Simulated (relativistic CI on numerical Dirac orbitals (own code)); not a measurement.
## The 6d ions of charge 6+

Computed by Dirac-Coulomb-Breit CI, separate exchange-only KLI orbitals for each configuration, QED by a radiative potential, unscaled Slater integrals (own radial code, finite nucleus).

Each species is treated in one configuration, given outside its closed core, with all valence electrons in the open shell. Radial values are for the open shell of highest l, unscaled and averaged over j; ζ includes the Breit term. Labels give the leading LS character, summed over repeated terms.

```csv
Ion,Configuration,Its lowest level,LS weight (%),g_J,g√(J(J+1)),ζ (cm⁻¹),F² (cm⁻¹),F⁴ (cm⁻¹)
Bh⁶⁺,6d,2D_3/2,100,0.799,1.55,7434,,
Hs⁶⁺,6d2,3F_2,83,0.730,1.79,8326,65580,44720
Mt⁶⁺,6d3,?,?,?,?,?,?,?
Ds⁶⁺,6d4,3P_0,51,,0.00,10270,69150,47190
Rg⁶⁺,6d5,J = 5/2 (mixed),42,1.634,4.83,11330,70950,48430
Cn⁶⁺,6d6,5D_4,51,1.337,5.98,12440,72740,49670
```

(1) Fill in the row of Mt⁶⁺.

Results:

(1) Its lowest level 4F_3/2; LS weight (%) 67; g_J 0.582; g√(J(J+1)) 1.13; ζ (cm⁻¹) 9274; F² (cm⁻¹) 67360; F⁴ (cm⁻¹) 45950.

Run times: 6 timed runs behind this took 0.27 to 0.44 s of wall time each (median 0.39 s), on one thread (processor not recorded).
